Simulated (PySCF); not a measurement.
Method: delta-SCF UKS SCAN, pcX-2 on the ionised atom, pcseg-1 elsewhere, spin-free X2C (PySCF 2.14.0). Geometries: GFN2-xTB; isolated species, one conformer each. Values against the vacuum level. Spin–orbit and ligand-field terms were added within each 2p shell after the spin-free SCF.

Question: Rank by computed C 1s binding energy, lowest first.
A. C2 in `[F:1][CH:2]1[CH2:3][SiH2:4][CH2:5]1`
B. C4 in `[CH3:1]/[C:2]([SiH3:3])=[CH:4]/[F:5]`
C. C2 in `[CH2:1]=[CH:2][CH2:3][SiH2:4][F:5]`
D. C1 in `[CH2:1]=[CH:2][Si@H:3]([SiH3:4])[Cl:5]`

Answer: D (290.43 eV), C (290.81 eV), B (292.41 eV), A (292.80 eV).

From the lowest up, the atoms are bonded to: C (double bond) and 2 H (290.43); C (double bond), C and H (290.81); F, C (double bond) and H (292.41); F, 2 C and H (292.80).

Question: Order these sites by rising Si 1s binding energy.
A. Silicon in `F[SiH]1CCC1`
B. Si3 in `[CH2:1]=[CH:2][Si@H:3]([SiH3:4])[Cl:5]`
C. Silicon in `FC1C[SiH2]C1`

Answer: C (1846.43 eV), B (1847.10 eV), A (1847.40 eV).

The highest is bonded to F, 2 C and H, the lowest to 2 C and 2 H; the range is 0.97 eV.

Question: Order these sites by rising Si 2p3/2 binding energy.
A. Silicon in `C/C([SiH3])=C\F`
B. Silicon in `F[SiH]1CCC1`
C. Silicon in `C=CC[SiH2]F`

Answer: A (106.82 eV), B (107.52 eV), C (107.78 eV).

From the lowest up, the atoms are bonded to: C and 3 H (106.82); F, 2 C and H (107.52); F, C and 2 H (107.78).

Time and hardware: 6 timed runs behind this (inputs of 12 atoms) took 73 s to 1.8 min of wall time each (median 84 s), on one thread of Arm Neoverse N1. The hosts were shared, so the times are rough.
